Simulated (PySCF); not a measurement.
PySCF job for B(CF3)(Cl)(F) (CBClF4), SMILES C(F)(B(Cl)F)(F)F, PBE/def2-TZVP. The structure is a stationary point at ωB97X-D3(BJ)/def2-SVP. The structure was generated by enumeration, and PubChem lists no compound with its InChIKey, so it may never have been made.

```python
import numpy as np
from pyscf import gto, scf, dft, lo
from pyscf.data import radii
from pyscf.prop.polarizability import rks as pol

mol = gto.M(
    atom='''
    B     0.09842608    0.03918426    0.73518912
    C     0.23444029   -0.36806121   -0.82383869
    F    -0.63523539    0.26088525   -1.62023361
    F     0.04324732   -1.69192554   -0.97052626
    F     1.47468732   -0.08156818   -1.26155120
    Cl   -1.05784504    1.21092175    1.27414737
    F     0.90447781   -0.55108305    1.58637565
    ''',
    basis='def2-TZVP',
    charge=0,
    spin=0,
    max_memory=1600,
    verbose=4,
)
mf = dft.RKS(mol, xc='pbe').density_fit(auxbasis='def2-universal-jkfit')
mf.grids.level = 3
mf.conv_tol = 1e-10
mf.max_cycle = 100
mf.kernel()
mf.analyze()

# [left out here: the lines that compute and print the populations, bond orders and multipoles]
```

It prints:

```
PySCF version 2.14.0

[INPUT] verbose = 4
[INPUT] num. atoms = 7
[INPUT] num. electrons = 64
[INPUT] charge = 0
[INPUT] spin (= nelec alpha-beta = 2S) = 0
[INPUT] symmetry False subgroup None
[INPUT] Mole.unit = angstrom
[INPUT] Symbol           X                Y                Z      unit          X                Y                Z       unit  Magmom
[INPUT]  1 B      0.098426080000   0.039184260000   0.735189120000 AA    0.185998334715   0.074047519794   1.389306086560 Bohr   0.0
[INPUT]  2 C      0.234440290000  -0.368061210000  -0.823838690000 AA    0.443027940664  -0.695534883976  -1.556829494920 Bohr   0.0
[INPUT]  3 F     -0.635235390000   0.260885250000  -1.620233610000 AA   -1.200420911731   0.493001672439  -3.061797780715 Bohr   0.0
[INPUT]  4 F      0.043247320000  -1.691925540000  -0.970526260000 AA    0.081725590421  -3.197275893757  -1.834028828098 Bohr   0.0
[INPUT]  5 F      1.474687320000  -0.081568180000  -1.261551200000 AA    2.786755154169  -0.154141520679  -2.383986260116 Bohr   0.0
[INPUT]  6 Cl    -1.057845040000   1.210921750000   1.274147370000 AA   -1.999037407830   2.288310465779   2.407789571635 Bohr   0.0
[INPUT]  7 F      0.904477810000  -0.551083050000   1.586375650000 AA    1.709215346646  -1.041396036390   2.997815509179 Bohr   0.0

nuclear repulsion = 376.244982481895
number of shells = 79
number of NR pGTOs = 339
number of NR cGTOs = 223
basis = def2-TZVP
ecp = {}


[settings echo left out]
init E= -923.08271435166
  HOMO = -0.329600340019856  LUMO = -0.10449281315266  gap/eV = 6.12549
cycle= 1 E= -922.071906277874  delta_E= 1.01  |g|= 0.952  |ddm|= 2.39
  HOMO = -0.28441684175325  LUMO = -0.113991924807962  gap/eV = 4.63750
cycle= 2 E= -921.58133434034  delta_E= 0.491  |g|= 2.05  |ddm|= 1.21
  HOMO = -0.296126914856911  LUMO = -0.0955131862406517  gap/eV = 5.45898
cycle= 3 E= -922.203753557332  delta_E= -0.622  |g|= 0.139  |ddm|= 0.842
  HOMO = -0.310457017519596  LUMO = -0.105793302110854  gap/eV = 5.56918
[...]
MO #184 energy= 6.92405777760273   occ= 0
MO #185 energy= 6.95239170647012   occ= 0
MO #186 energy= 7.00805289597908   occ= 0
MO #187 energy= 7.11010935010248   occ= 0
MO #188 energy= 7.15704984307422   occ= 0
MO #189 energy= 7.20024041463484   occ= 0
MO #190 energy= 7.25844927494494   occ= 0
MO #191 energy= 7.35070621767222   occ= 0
MO #192 energy= 7.40649332947978   occ= 0
MO #193 energy= 7.42562825713371   occ= 0
MO #194 energy= 8.08990636771556   occ= 0
MO #195 energy= 8.10719315550176   occ= 0
MO #196 energy= 8.13072698035932   occ= 0
MO #197 energy= 8.17712399214674   occ= 0
MO #198 energy= 8.23117197066544   occ= 0
MO #199 energy= 8.26923082426337   occ= 0
MO #200 energy= 8.27619490093748   occ= 0
MO #201 energy= 8.28437465447406   occ= 0
MO #202 energy= 8.50076711847813   occ= 0
MO #203 energy= 8.55962239231433   occ= 0
MO #204 energy= 8.5750750342269    occ= 0
MO #205 energy= 8.58436785063507   occ= 0
MO #206 energy= 8.65427871754053   occ= 0
MO #207 energy= 8.69852053670715   occ= 0
MO #208 energy= 8.71564504073      occ= 0
MO #209 energy= 8.73668501422445   occ= 0
MO #210 energy= 8.80859958194836   occ= 0
MO #211 energy= 8.81069995438878   occ= 0
MO #212 energy= 8.86151793350773   occ= 0
MO #213 energy= 8.87698038928941   occ= 0
MO #214 energy= 10.5280373486416   occ= 0
MO #215 energy= 10.6217646675676   occ= 0
MO #216 energy= 11.0908315031161   occ= 0
MO #217 energy= 14.7521168622245   occ= 0
MO #218 energy= 22.4661926162629   occ= 0
MO #219 energy= 24.9414585004116   occ= 0
MO #220 energy= 56.618534494005    occ= 0
MO #221 energy= 56.6288247286686   occ= 0
MO #222 energy= 56.7366317411259   occ= 0
MO #223 energy= 56.7770314724039   occ= 0
 ** Mulliken pop on meta-lowdin orthogonal AOs  **
 ** Mulliken pop  **
pop of  0 B 1s            1.99956
pop of  0 B 2s            0.75423
pop of  0 B 3s            0.01145
pop of  0 B 4s            0.00029
pop of  0 B 5s            0.00058
pop of  0 B 2px           0.54004
pop of  0 B 2py           0.54503
pop of  0 B 2pz           0.74891
pop of  0 B 3px           0.01392
pop of  0 B 3py           0.01232
pop of  0 B 3pz           0.01679
pop of  0 B 4px           0.00088
pop of  0 B 4py           0.00060
pop of  0 B 4pz           0.00137
pop of  0 B 3dxy          0.00274
pop of  0 B 3dyz          0.00245
pop of  0 B 3dz^2         0.00346
pop of  0 B 3dxz          0.00235
pop of  0 B 3dx2-y2       0.00423
pop of  0 B 4dxy          0.00042
pop of  0 B 4dyz          0.00099
pop of  0 B 4dz^2         0.00094
pop of  0 B 4dxz          0.00117
pop of  0 B 4dx2-y2       0.00041
pop of  0 B 4f-3          0.00094
pop of  0 B 4f-2          0.00112
pop of  0 B 4f-1          0.00064
pop of  0 B 4f+0          0.00082
pop of  0 B 4f+1          0.00057
pop of  0 B 4f+2          0.00031
pop of  0 B 4f+3          0.00092
pop of  1 C 1s            1.99987
pop of  1 C 2s            0.90509
pop of  1 C 3s            0.01055
pop of  1 C 4s            0.00059
pop of  1 C 5s            0.00013
pop of  1 C 2px           0.68315
pop of  1 C 2py           0.70397
pop of  1 C 2pz           0.98919
pop of  1 C 3px           0.01382
pop of  1 C 3py           0.01355
pop of  1 C 3pz           0.01207
pop of  1 C 4px           0.00078
pop of  1 C 4py           0.00072
pop of  1 C 4pz           0.00074
pop of  1 C 3dxy          0.00595
pop of  1 C 3dyz          0.00481
pop of  1 C 3dz^2         0.00574
pop of  1 C 3dxz          0.00361
pop of  1 C 3dx2-y2       0.00467
pop of  1 C 4dxy          0.00021
pop of  1 C 4dyz          0.00045
pop of  1 C 4dz^2         0.00052
pop of  1 C 4dxz          0.00067
pop of  1 C 4dx2-y2       0.00049
pop of  1 C 4f-3          0.00059
pop of  1 C 4f-2          0.00010
pop of  1 C 4f-1          0.00040
pop of  1 C 4f+0          0.00069
pop of  1 C 4f+1          0.00040
pop of  1 C 4f+2          0.00035
pop of  1 C 4f+3          0.00061
pop of  2 F 1s            1.99995
pop of  2 F 2s            1.83618
pop of  2 F 3s            0.00505
pop of  2 F 4s            0.00075
pop of  2 F 5s            0.00005
pop of  2 F 2px           1.75938
pop of  2 F 2py           1.83842
pop of  2 F 2pz           1.78626
pop of  2 F 3px           0.00276
pop of  2 F 3py           0.00311
pop of  2 F 3pz           0.00293
pop of  2 F 4px           0.00020
pop of  2 F 4py           0.00018
pop of  2 F 4pz           0.00021
pop of  2 F 3dxy          0.00187
pop of  2 F 3dyz          0.00159
pop of  2 F 3dz^2         0.00114
pop of  2 F 3dxz          0.00242
pop of  2 F 3dx2-y2       0.00116
pop of  2 F 4dxy          0.00024
pop of  2 F 4dyz          0.00019
pop of  2 F 4dz^2         0.00013
pop of  2 F 4dxz          0.00029
pop of  2 F 4dx2-y2       0.00015
pop of  2 F 4f-3          0.00006
pop of  2 F 4f-2          0.00013
pop of  2 F 4f-1          0.00003
pop of  2 F 4f+0          0.00005
pop of  2 F 4f+1          0.00006
pop of  2 F 4f+2          0.00006
pop of  2 F 4f+3          0.00004
pop of  3 F 1s            1.99995
pop of  3 F 2s            1.84115
pop of  3 F 3s            0.00498
pop of  3 F 4s            0.00068
pop of  3 F 5s            0.00005
pop of  3 F 2px           1.91276
pop of  3 F 2py           1.54677
pop of  3 F 2pz           1.92353
pop of  3 F 3px           0.00284
pop of  3 F 3py           0.00175
pop of  3 F 3pz           0.00414
pop of  3 F 4px           0.00014
pop of  3 F 4py           0.00028
pop of  3 F 4pz           0.00015
pop of  3 F 3dxy          0.00178
pop of  3 F 3dyz          0.00158
pop of  3 F 3dz^2         0.00113
pop of  3 F 3dxz          0.00012
pop of  3 F 3dx2-y2       0.00329
pop of  3 F 4dxy          0.00022
pop of  3 F 4dyz          0.00018
pop of  3 F 4dz^2         0.00014
pop of  3 F 4dxz          0.00002
pop of  3 F 4dx2-y2       0.00041
pop of  3 F 4f-3          0.00014
pop of  3 F 4f-2          0.00001
pop of  3 F 4f-1          0.00009
pop of  3 F 4f+0          0.00003
pop of  3 F 4f+1          0.00001
pop of  3 F 4f+2          0.00005
pop of  3 F 4f+3          0.00009
pop of  4 F 1s            1.99995
pop of  4 F 2s            1.84141
pop of  4 F 3s            0.00497
pop of  4 F 4s            0.00068
pop of  4 F 5s            0.00005
pop of  4 F 2px           1.59618
pop of  4 F 2py           1.90435
pop of  4 F 2pz           1.88244
pop of  4 F 3px           0.00208
pop of  4 F 3py           0.00297
pop of  4 F 3pz           0.00365
pop of  4 F 4px           0.00028
pop of  4 F 4py           0.00015
pop of  4 F 4pz           0.00016
pop of  4 F 3dxy          0.00176
pop of  4 F 3dyz          0.00035
pop of  4 F 3dz^2         0.00104
pop of  4 F 3dxz          0.00208
pop of  4 F 3dx2-y2       0.00265
pop of  4 F 4dxy          0.00022
pop of  4 F 4dyz          0.00005
pop of  4 F 4dz^2         0.00012
pop of  4 F 4dxz          0.00024
pop of  4 F 4dx2-y2       0.00033
pop of  4 F 4f-3          0.00009
pop of  4 F 4f-2          0.00004
pop of  4 F 4f-1          0.00001
pop of  4 F 4f+0          0.00004
pop of  4 F 4f+1          0.00007
pop of  4 F 4f+2          0.00008
pop of  4 F 4f+3          0.00010
pop of  5 Cl 1s           1.99999
pop of  5 Cl 2s           1.99963
pop of  5 Cl 3s           1.80315
pop of  5 Cl 4s           0.00389
pop of  5 Cl 5s           0.00022
pop of  5 Cl 2px          1.99988
pop of  5 Cl 2py          1.99988
pop of  5 Cl 2pz          1.99989
pop of  5 Cl 3px          1.65298
pop of  5 Cl 3py          1.63595
pop of  5 Cl 3pz          1.87484
pop of  5 Cl 4px          0.00336
pop of  5 Cl 4py          0.00320
pop of  5 Cl 4pz          0.00371
pop of  5 Cl 5px          0.00017
pop of  5 Cl 5py          0.00018
pop of  5 Cl 5pz          0.00015
pop of  5 Cl 6px          0.00008
pop of  5 Cl 6py          0.00006
pop of  5 Cl 6pz          0.00021
pop of  5 Cl 3dxy         0.00716
pop of  5 Cl 3dyz         0.00251
pop of  5 Cl 3dz^2        0.00235
pop of  5 Cl 3dxz         0.00265
pop of  5 Cl 3dx2-y2      0.00317
pop of  5 Cl 4dxy         0.00010
pop of  5 Cl 4dyz         0.00019
pop of  5 Cl 4dz^2        0.00013
pop of  5 Cl 4dxz         0.00018
pop of  5 Cl 4dx2-y2      0.00010
pop of  5 Cl 4f-3         0.00028
pop of  5 Cl 4f-2         0.00032
pop of  5 Cl 4f-1         0.00013
pop of  5 Cl 4f+0         0.00020
pop of  5 Cl 4f+1         0.00013
pop of  5 Cl 4f+2         0.00009
pop of  5 Cl 4f+3         0.00029
pop of  6 F 1s            1.99995
pop of  6 F 2s            1.76756
pop of  6 F 3s            0.00281
pop of  6 F 4s            0.00077
pop of  6 F 5s            0.00003
pop of  6 F 2px           1.78852
pop of  6 F 2py           1.81296
pop of  6 F 2pz           1.83168
pop of  6 F 3px           0.00139
pop of  6 F 3py           0.00190
pop of  6 F 3pz           0.00293
pop of  6 F 4px           0.00022
pop of  6 F 4py           0.00018
pop of  6 F 4pz           0.00027
pop of  6 F 3dxy          0.00162
pop of  6 F 3dyz          0.00194
pop of  6 F 3dz^2         0.00114
pop of  6 F 3dxz          0.00290
pop of  6 F 3dx2-y2       0.00109
pop of  6 F 4dxy          0.00024
pop of  6 F 4dyz          0.00029
pop of  6 F 4dz^2         0.00011
pop of  6 F 4dxz          0.00047
pop of  6 F 4dx2-y2       0.00012
pop of  6 F 4f-3          0.00004
pop of  6 F 4f-2          0.00016
pop of  6 F 4f-1          0.00005
pop of  6 F 4f+0          0.00005
pop of  6 F 4f+1          0.00008
pop of  6 F 4f+2          0.00006
pop of  6 F 4f+3          0.00002
 [note: PySCF takes these on meta-Lowdin orbitals]
 ** Mulliken atomic charges  **
charge of    0B =      0.32954
charge of    1C =      0.63550
charge of    2F =     -0.24506
charge of    3F =     -0.24846
charge of    4F =     -0.24858
charge of    5Cl =     -0.00140
charge of    6F =     -0.22155
Dipole moment(X, Y, Z, Debye): -0.42212,  0.55180,  0.94355
Mulliken charges [ 0.2297  0.3656 -0.1251 -0.1298 -0.1299 -0.0576 -0.1529] spin [0. 0. 0. 0. 0. 0. 0.]
lowdin charges [-1.073  -0.6935  0.2371  0.2307  0.2305  0.6698  0.3985] spin [0. 0. 0. 0. 0. 0. 0.]
meta_lowdin charges [ 0.3295  0.6355 -0.2451 -0.2485 -0.2486 -0.0014 -0.2215] spin [0. 0. 0. 0. 0. 0. 0.]
IAO charges [ 0.3911  0.636  -0.2558 -0.2579 -0.258  -0.0054 -0.25  ] spin [0. 0. 0. 0. 0. 0. 0.]
bond order B1-C2: Mayer 0.942, Wiberg (Lowdin) 1.040
bond order B1-F3: Mayer 0.018, Wiberg (Lowdin) 0.141
bond order C2-F3: Mayer 1.157, Wiberg (Lowdin) 1.787
bond order B1-F4: Mayer 0.033, Wiberg (Lowdin) 0.166
bond order C2-F4: Mayer 1.130, Wiberg (Lowdin) 1.758
bond order B1-F5: Mayer 0.034, Wiberg (Lowdin) 0.167
bond order C2-F5: Mayer 1.129, Wiberg (Lowdin) 1.757
bond order B1-Cl6: Mayer 1.391, Wiberg (Lowdin) 2.257
bond order C2-Cl6: Mayer -0.002, Wiberg (Lowdin) 0.115
bond order B1-F7: Mayer 1.317, Wiberg (Lowdin) 2.166
bond order Cl6-F7: Mayer 0.044, Wiberg (Lowdin) 0.105
dipole / D [-0.4221  0.5518  0.9436] traceless quadrupole (Buckingham) / D A [[ 0.7599  0.9413 -1.0949]
 [ 0.9413  1.1738  0.289 ]
 [-1.0949  0.289  -1.9336]]
ESP charges [ 0.242   0.3684 -0.1725 -0.1343 -0.135  -0.0307 -0.1378]
Isotropic polarizability 40.3249331036
Polarizability anisotropy 0.669997698476
 [note: this figure uses only the diagonal elements in the input frame; the off-diagonal ones (xy -7.00, xz -2.78, yz 3.74 bohr^3) make the true anisotropy far larger]
```

Self-consistency was reached.
